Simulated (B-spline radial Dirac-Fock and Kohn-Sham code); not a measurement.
**Binding energies of Cm⁸⁴⁺**

System: curium as Cm⁸⁴⁺, [Ne] 3s2; nuclear rms radius 5.8153 fm (A = 247).

These are calculated numbers from a B-spline atomic structure program; the model is Dirac-Fock (average of configuration) total-energy differences with a finite nucleus, the Breit interaction including its frequency dependence, and self-energy and vacuum-polarisation corrections. No correlation. Energies are counted from the vacuum level.

All terms are in eV, carry their sign (relaxation lowers the binding energy) and add up to the binding energy; ⟨r⟩ is the mean radius of the orbital in the initial state.

```tsv
subshell	−ε (Koopmans)	relaxation	Gaunt	retardation	QED	binding energy	⟨r⟩ (bohr)
1s	137939.2	-32.47	-587.18	50.53	-299.81	137070.3	0.013
2s	32966.7	-4.58	-70.72	4.98	-52.75	32843.6	0.052
2p1/2	32197.3	-7.54	-120.53	9.24	-5.99	32072.5	0.042
2p3/2	27319.2	-4.49	-71.24	17.57	-7.88	27253.1	0.052
3s	13387.2	-0.31	-19.23	2.16	-14.47	13355.4	0.128
```

For the deepest level, K (1s), the Breit terms make up -0.392 % of the binding energy, QED -0.219 % and orbital relaxation -0.024 %.

Spin-orbit splittings: 2p 4819.4 eV.

Going to the tabulated ground configuration of the next ion removes an electron from M1 (3s), computed at 13355.4 eV. NIST lists 13350 ± 200 eV as the ionisation energy of this species (theoretical), -5.40 eV from the computed value, within the stated uncertainty.
